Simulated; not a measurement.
Relaxation path of C2H7ClSi (intended: SMILES [SiH3]CCCl) (positions of Si1 and C2 exchanged). Method: PBE0/def2-TZVP, restricted.

Starting geometry, after the exchange (Si1 now sits between the two carbons):
```xyz
11

Si     0.2450    -0.5270    -0.4623
C     -1.4702     0.0285     0.0616
C      1.3451     0.1992     0.3105
Cl     1.4719     1.9086    -0.1883
H     -2.4786    -0.7396    -0.6833
H     -1.6426    -0.2066     1.5028
H     -1.6395     1.4604    -0.2266
H      0.3692    -0.3573    -1.5527
H      0.3238    -1.6173    -0.2675
H      1.1571     0.1431     1.4040
H      2.3188    -0.2919     0.1017
```
Charge 0, spin multiplicity 1.

Energy above the end point at the optimiser's evaluations (trial steps that it rejected included):

```
evaluation | kcal/mol
        1 | ############################## 247.20
        2 | ######### 72.48
        3 | ## 12.85
        4 |  0.64
        5 |  0.05
        6 |  0.01
        7 |  0.00
        8 |  0.00
        9 |  0.00
```

Distances along the way (Å):

| evaluation | Si1–H5 | Si1–H6 | Si1–H7 | C2–C3 |
|---|---|---|---|---|
| 1 | 2.74 | 2.74 | 2.75 | 2.83 |
| 2 | 2.55 | 2.57 | 2.57 | 2.95 |
| 4 | 2.46 | 2.47 | 2.47 | 3.10 |
| 5 | 2.47 | 2.48 | 2.48 | 3.11 |
| 7 | 2.47 | 2.48 | 2.47 | 3.10 |
| 9 | 2.47 | 2.48 | 2.47 | 3.10 |

Outcome: the bond lengths relax and it settles into the isomer that the exchange set up, SMILES C[SiH2]CCl; minimum (C1). The intended structure (SMILES [SiH3]CCCl) lies 9.16 kcal/mol higher at this level.
